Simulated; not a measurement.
The lawrencium ion Lr25+, configuration [Xe] 4f14 5d10 (the NIST ground configuration).

Calculated with a radial shooting solver on a logarithmic mesh with Libxc functionals: scalar-relativistic Kohn-Sham, SCAN, spin-polarised, spherical densities, finite nucleus; meta-GGA in the generalised Kohn-Sham scheme; Fermi nuclear charge, rms radius 5.95 fm (estimated from 0.836 A^(1/3) + 0.57 fm).

Energy parts (hartree):
| part | energy |
|---|---|
| total | -37272.3515 |
| kinetic | 46390.2794 |
| electron-nucleus | -94817.2361 |
| Hartree | 11711.6497 |
| exchange-correlation | -557.0445 |

Orbitals (lengths in bohr, moments of r in powers of bohr; <r^-3> diverges for s and p1/2; r(90%) holds 90 % of the orbital's charge):
orbital,occ.,eigenvalue (hartree),r(90%),<r^2>,<r^-3>,<1/r>
1s,2,-5679.357,0.0215,0.0001868,-,153.0
2s,2,-1131.790,0.0753,0.002746,-,36.18
2p,6,-901.1514,0.0761,0.002640,78170,27.99
3s,2,-313.8674,0.183,0.01765,-,13.15
3p,6,-251.2303,0.196,0.01997,19880,10.91
3d,10,-206.0910,0.186,0.01685,1955,9.951
4s,2,-102.1488,0.378,0.07925,-,5.776
4p,6,-81.66088,0.418,0.09562,5591,4.916
4d,10,-64.33203,0.441,0.1029,514.9,4.430
4f,14,-47.30411,0.437,0.09496,120.3,4.094
5s,2,-40.69888,0.733,0.3057,-,2.748
5p,6,-33.74206,0.819,0.3804,1618,2.371
5d,10,-27.21203,0.907,0.4588,141.0,2.098

The highest occupied level is 5d at -740.48 eV. Summed over all electrons, <r^2> = 10.92 bohr^2, which gives a Langevin (diamagnetic) susceptibility term of -8.65 x 10^-6 cm^3/mol. For comparison, the ionisation energy in NIST's Atomic Spectra Database is 745 eV (theoretical). In exact Kohn-Sham theory the highest level is minus the ionisation energy, but local and semilocal functionals leave it too shallow, through self-interaction and a potential that decays too fast; potentials with the right tail come closer. The density falls to 0.001 e/bohr^3 at r = 1.55 bohr.

Beside tabulated values, note that scalar-relativistic runs lack spin-orbit coupling.

Cost: the run behind this took 0.27 s on one thread (processor not recorded).
